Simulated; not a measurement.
The numbers below are computed, except where a source is named.
Ce XXI, 38 electrons, occupied as [Ar] 3d10 4s1.5 4p6 4d2 5d0.5 (fractional occupations, a model configuration). Code: a radial shooting solver on a logarithmic mesh with Libxc functionals. Model: scalar-relativistic Kohn-Sham, HCTH/407, spin-polarised, spherical densities, finite nucleus; open shells are filled with parallel spins first (spin-orbit coupling, left out, can overturn this in heavy ions); Fermi nuclear charge, rms radius 4.8771 fm.

X-ray form factor f0, the Fourier transform of the density (f0(0) = 38):

sin(theta)/lambda (1/angstrom),f0 (electrons)
0.05,37.882
0.1,37.535
0.15,36.974
0.2,36.222
0.25,35.310
0.3,34.269
0.4,31.935
0.5,29.454
0.6,27.005
0.8,22.630
1,19.202
1.25,16.043
1.5,13.588
2,9.658

The run behind this took 0.26 s on one thread (processor not recorded).
